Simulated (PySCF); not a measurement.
**Bonding in `CN(C)CC[SiH2]C(Cl)Cl`**

C5H13Cl2NSi.
Numbering: `[CH3:1][N:2]([CH3:3])[CH2:4][CH2:5][SiH2:6][CH:7]([Cl:8])[Cl:9]` (hydrogens: H10, H11, H12 on C1; H13, H14, H15 on C3; H16, H17 on C4; H18, H19 on C5; H20, H21 on Si6; H22 on C7)

Structure used (GFN2-xTB), in Å, numbered top down from 1:
```
atom  x, y, z in Å
C1    -1.679   -0.076   -1.657
N2    -1.085   -0.059   -0.336
C3    -1.978    0.554    0.625
C4    -0.612   -1.365    0.123
C5     0.661   -1.046    0.891
Si6    1.130    0.589    0.034
C7     2.992    0.878    0.528
Cl8    3.540    2.399   -0.195
Cl9    3.992   -0.452   -0.083
H10   -1.925    0.944   -1.949
H11   -2.591   -0.684   -1.696
H12   -0.959   -0.473   -2.369
H13   -2.941    0.031    0.682
H14   -1.513    0.543    1.607
H15   -2.158    1.590    0.340
H16   -0.370   -1.971   -0.750
H17   -1.371   -1.897    0.708
H18    1.401   -1.836    0.803
H19    0.464   -0.911    1.952
H20    1.252    0.490   -1.417
H21    0.531    1.816    0.562
H22    3.207    0.957    1.593
```

Bond orders from the PBE0/pcSseg-1 density (PySCF). One conformer (not necessarily the lowest) at the GFN2-xTB geometry, without solvent, vibrations or thermal averaging.

(1) Where do the orders between heavy atoms depart from those drawn in the SMILES?

(2) Give the Mayer order of every bond, beside its length.

## Answers

(1) The largest departure is 0.347, at Si6–C7 (drawn single, 0.653). Drawn single, order below 0.88: C5–Si6 (0.873) and Si6–C7 (0.653).

(2) 
| bond | drawn as | length (Å) | Mayer order |
| --- | --- | --- | --- |
| C1–N2 | single | 1.448 | 0.948 |
| N2–C3 | single | 1.449 | 0.939 |
| N2–C4 | single | 1.462 | 0.895 |
| C4–C5 | single | 1.519 | 1.026 |
| C5–Si6 | single | 1.905 | 0.873 |
| Si6–C7 | single | 1.948 | 0.653 |
| C7–Cl8 | single | 1.771 | 0.984 |
| C7–Cl9 | single | 1.773 | 0.971 |
| C1–H10 | single | 1.089 | 0.965 |
| C1–H11 | single | 1.097 | 0.961 |
| C1–H12 | single | 1.088 | 0.960 |
| C3–H13 | single | 1.097 | 0.958 |
| C3–H14 | single | 1.087 | 0.959 |
| C3–H15 | single | 1.089 | 0.962 |
| C4–H16 | single | 1.090 | 0.953 |
| C4–H17 | single | 1.096 | 0.949 |
| C5–H18 | single | 1.086 | 0.951 |
| C5–H19 | single | 1.088 | 0.940 |
| Si6–H20 | single | 1.460 | 0.951 |
| Si6–H21 | single | 1.464 | 0.934 |
| C7–H22 | single | 1.089 | 0.925 |

By pair of heavy elements: C–N: lowest N2–C4 (0.895, 1.462 Å), highest C1–N2 (0.948, 1.448 Å). C–Si: lowest Si6–C7 (0.653, 1.948 Å), highest C5–Si6 (0.873, 1.905 Å). C–Cl: all 2 within 0.02 of one another (0.971 to 0.984).

Q: Sum the orders of all bonds at each heavy atom with more than one neighbour and set the sums beside the valence in the SMILES.

A: C1 3.834 (drawn 4), N2 2.782 (drawn 3), C3 3.818 (drawn 4), C4 3.823 (drawn 4), C5 3.790 (drawn 4), Si6 3.411 (drawn 4), C7 3.533 (drawn 4). Orders between atoms that aren't bonded are not in these sums.

The Mayer order sums products of elements of PS (density times overlap matrix) between the two atoms' basis functions, so it depends on the basis set.

Cost: the PBE0/pcSseg-1 NMR shielding run behind this (22 atoms in its input) took 1.7 min (wall time) on one thread of Arm Neoverse N1, with a peak memory of 1 GiB. The host was shared with other jobs, which can slow a run.
